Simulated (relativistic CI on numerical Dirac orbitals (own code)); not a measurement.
## Cn XLVI: q coefficients and field-shift factors

Computed by Dirac-Coulomb-Breit CI, KLI orbitals optimised for each configuration, derivatives by finite differences, unscaled Slater integrals, QED left out (own radial code, finite nucleus).

CI space (outside the closed core [Kr] 4d10 4f14): 5s2.5p5, 5s2.5p4.5d, 5s.5p6, 5s2.5p3.5d2, 5s2.5p4.5f, 5s.5p5.5d, 5s2.5p3.5f2, 5s.5p5.5f. Levels of other configurations are missing.

With x = (α/α₀)² − 1 an excitation energy changes as ω = ω₀ + qx; K = 2q/ω₀ is the relative enhancement. Terms are leading LS components, so labels can repeat. The field-shift factor is F = δν/δ⟨r²⟩ for the transition from the lowest level.

Lowest level 5s2.5p5 2P°_3/2.

```csv
Level,ω₀ (cm⁻¹),q (cm⁻¹),K,F (GHz/fm²)
5s2.5p4.5d 4D_3/2,1345649,77750,0.116,321
5s2.5p4.5d 4D_5/2,1370225,86320,0.126,321
5s2.5p4.5d 4P_1/2,1374292,86840,0.126,276
5s2.5p4.5d 2F_7/2,1381556,78970,0.114,314
5s2.5p4.5d 2D_3/2,1446042,84310,0.117,325
5s2.5p4.5d 2F_7/2,1697123,435500,0.513,442
5s2.5p4.5d 4F_9/2,1702868,434800,0.511,439
5s2.5p4.5d 2P_1/2,1742829,453700,0.521,267
5s2.5p4.5d 2D_5/2,1801630,436200,0.484,462
5s2.5p4.5d 2P_3/2,1852232,444900,0.48,436
5s2.5p4.5d 2D_5/2,1881138,448800,0.477,410
5s2.5p5 2P°_1/2,2112508,3.717e+06,3.52,-7440
5s2.5p3.5d2 4F°_3/2,2707366,181100,0.134,571
```

At this charge energies of transitions that change n are usually good to better than 1 %, and those within a shell (Δn = 0) to a few per cent.
